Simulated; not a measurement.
CH8BFSi2, SMILES `B[SiH2][SiH](C)F`. Charge 0, multiplicity 1.

| atom | x (Å) | y (Å) | z (Å) |
| --- | --- | --- | --- |
| B1 | -0.037 | -0.484 | -2.711 |
| Si2 | -0.297 | -1.096 | -0.836 |
| Si3 | 0.364 | 0.746 | 0.484 |
| C4 | -0.060 | 0.525 | 2.281 |
| F5 | -0.385 | 2.064 | -0.061 |
| H6 | 1.041 | -0.545 | -3.225 |
| H7 | -0.922 | 0.035 | -3.321 |
| H8 | -1.699 | -1.445 | -0.470 |
| H9 | 0.599 | -2.215 | -0.424 |
| H10 | 1.825 | 0.987 | 0.323 |
| H11 | 0.239 | 1.404 | 2.857 |
| H12 | 0.465 | -0.345 | 2.685 |
| H13 | -1.132 | 0.369 | 2.416 |

(1) What are the harmonic wavenumbers in cm⁻¹ at PBE0-D4/def2-TZVP (finite differences of forces, unscaled)? (Best estimate.)

(2) Is this a minimum?

(3) Give the ideal-gas thermochemistry at 298.15 K and 1 bar (rigid rotor, harmonic oscillator; point group C1, symmetry number 1).

(4) And at 400, 500, 600, 800 and 1000 K?

(5) Rotational constants (cm⁻¹)?

Answers

(1) Computed: 34, 83, 148, 156, 164, 208, 249, 393, 427, 528, 597, 651, 667, 724, 760, 763, 823, 864, 900, 904, 948, 1164, 1273, 1441, 1446, 2193, 2200, 2207, 2590, 2680, 3049, 3134, 3143.

(2) Yes, all 33 modes are real.

(3) Zero-point energy 224.4 kJ/mol; H(298) − E = 251.1 kJ/mol; entropy 392.7 J/(mol·K), of which translation 167.0, rotation 115.8, vibration 109.9; G(298) − E = 134.0 kJ/mol. Modes under 100 cm⁻¹ are hindered rotations or soft bends, so the harmonic entropy is rough.

(4) 
| T (K) | H − E (kJ/mol) | S (J/mol/K) | G − E (kJ/mol) |
| --- | --- | --- | --- |
| 400 | 266.8 | 437.8 | 91.7 |
| 500 | 284.5 | 477.2 | 45.9 |
| 600 | 304.0 | 512.8 | -3.6 |
| 800 | 347.2 | 574.7 | -112.5 |
| 1000 | 394.5 | 627.4 | -232.9 |

(5) 0.1509, 0.06137, 0.04817.

Wall times of runs on this molecule (13 atoms): PBE0-D4/def2-TZVP relaxation, 1.9 min; PBE0-D4/def2-TZVP vibrational analysis, 2.6 min. They ran on 4 threads of AMD EPYC 7B13. The hosts were shared with other jobs. The program was a development build.
